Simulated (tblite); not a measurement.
Method: GFN2-xTB as coded in tblite; computed harmonic values from a numerical Hessian at the method's own geometry, unscaled. The method is semi-empirical: single wavenumbers can be off by several per cent or more. Modes of hydrogen on silicon can be 10 to 20 % off. One conformer each. Thermal functions are those of the rigid rotor and harmonic oscillator, without mixing of conformers.

Question: Order these by their heat capacity Cp at 298.15 K, highest first (J/(mol K)).
A. `C#CCCC(C)(C)[SiH3]`
B. `CC(C)(C)[SiH2]C1C=C1`
C. `[H]/N=C(\CF)COC(F)F`
D. `CC[C@H](C)n1ccpc1`
E. `C=CC[C@H](F)[SiH2]N(C)C`
F. `C[C@@H](F)[Si@H]1C[C@@H]1N(C)C`
G. `C=CCP(C)CCC#N`

Answer: E (195.2), F (192.4), A (186.3), B (184.2), G (181.4), D (161.6), C (141.9).

| SMILES | atoms | mass (u) | symmetry number | modes under 300 cm⁻¹ | ZPE (kJ/mol) | S translation (J/(mol K)) | S rotation | S vibration | S | Cp |
| --- | --- | --- | --- | --- | --- | --- | --- | --- | --- | --- |
| C=CC[C@H](F)[SiH2]N(C)C | 23 | 147.09 | 1 | 11 | 489.7 | 171.1 | 126.2 | 175.8 | 473.1 | 195.2 |
| C[C@@H](F)[Si@H]1C[C@@H]1N(C)C | 23 | 147.09 | 1 | 11 | 495.8 | 171.1 | 125.7 | 163.6 | 460.5 | 192.4 |
| C#CCCC(C)(C)[SiH3] | 22 | 126.09 | 1 | 9 | 475.8 | 169.2 | 123.4 | 138.3 | 430.9 | 186.3 |
| CC(C)(C)[SiH2]C1C=C1 | 22 | 126.09 | 1 | 10 | 479.3 | 169.2 | 121.8 | 143.0 | 433.9 | 184.2 |
| C=CCP(C)CCC#N | 21 | 141.07 | 1 | 10 | 445.9 | 170.6 | 127.2 | 161.2 | 458.9 | 181.4 |
| CC[C@H](C)n1ccpc1 | 21 | 141.07 | 1 | 7 | 464.2 | 170.6 | 123.5 | 116.1 | 410.2 | 161.6 |
| [H]/N=C(\CF)COC(F)F | 15 | 141.04 | 1 | 7 | 271.4 | 170.6 | 122.9 | 123.2 | 416.7 | 141.9 |

Entropies and Cp are for 298.15 K and 1 bar.

Run times: 6 of the runs behind this (GFN2-xTB harmonic vibrations; inputs of 15 to 23 atoms) took 0.34 to 2 s of wall time each (median 1.2 s), on one thread of various AMD EPYC, Arm Neoverse and Intel Xeon processors. The hosts were shared, so the times are rough.
